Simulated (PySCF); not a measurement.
## Relativistic effects on the NMR shieldings of Pd(PH3)2(C2Me2) (SMILES C[C]1#[C](C)->[Pd]<-1(<-[PH3])<-[PH3])

Geometry (Å), atoms numbered from 1 in this order:
```xyz
19

Pd    0.362    0.528    0.009
P     2.261    0.931   -1.230
H     3.544    0.976   -0.610
H     2.437    2.141   -1.966
H     2.671    0.079   -2.298
P     0.021    2.441    1.244
H    -0.353    3.660    0.605
H     1.051    3.026    2.039
H    -0.977    2.521    2.260
C    -0.371   -1.375   -0.426
C     0.047   -2.448   -1.344
C    -1.133   -0.859    0.446
C    -2.295   -0.861    1.350
H     1.063   -2.800   -1.105
H    -0.636   -3.312   -1.293
H     0.071   -2.090   -2.385
H    -2.839   -1.819    1.307
H    -2.999   -0.055    1.088
H    -1.987   -0.689    2.393
```

[PySCF 2.14 with density-fitted X2C routines: GIAO shieldings; PBE0/pcSseg-1 (x2c-TZVPall-2c with s functions decontracted on Pd), no solvent, finite nuclei, PBE0-D3(BJ)/def2-SVP geometry]

Equivalent atoms are averaged.

Isotropic shieldings, scalar-relativistic X2C:
| atoms | σ (ppm) |
| --- | --- |
| Pd1 | 973 |
| C10/C12 | 78.7 |
| C11/C13 | 169.7 |
| H3/H4/H5/H7/H8/H9 | 27.85 |
| H14/H15/H16/H17/H18/H19 | 28.81 |

Question: Give the shieldings of the two-component calculation and the changes.

Answer: 
```json
{"atoms": "Pd1", "place against the nearest atom past Zn": "itself", "spin change": "+655", "σ, full (ppm)": "1627"}
{"atoms": "C10/C12", "place against the nearest atom past Zn": "bonded", "spin change": "+4.7", "σ, full (ppm)": "83.4"}
{"atoms": "C11/C13", "place against the nearest atom past Zn": "2 bonds away", "spin change": "+2.0", "σ, full (ppm)": "171.7"}
{"atoms": "H3/H4/H5/H7/H8/H9", "place against the nearest atom past Zn": "2 bonds away", "spin change": "+0.26", "σ, full (ppm)": "28.10"}
{"atoms": "H14/H15/H16/H17/H18/H19", "place against the nearest atom past Zn": "3 bonds away", "spin change": "+0.02", "σ, full (ppm)": "28.83"}
```

Spin change: spin–orbit X2C less spin-free X2C; at a heavy nucleus it also holds the spin-dependent field terms, which shield all compounds of the element alike (a few ppm at F already). Among H and C the largest spin change is at C10/C12 (bonded): shielded by 4.7 ppm, so its chemical shift falls against a spin-free estimate.

Question: How much does spin–orbit coupling lower the total energy, and what happens to the HOMO–LUMO gap?

Answer: With screened-nuclear spin–orbit coupling the energy falls by 13.0 eV, nearly all of it in the cores of the heavy atoms; the gap goes from 5.71 to 5.66 eV.

Timing: of two timed runs behind this (inputs of 19 atoms), the shorter took 86 s of wall time and the longer 5 min, on one thread of Intel Xeon 6975P-C. The hosts were shared with other jobs, which can slow a run.
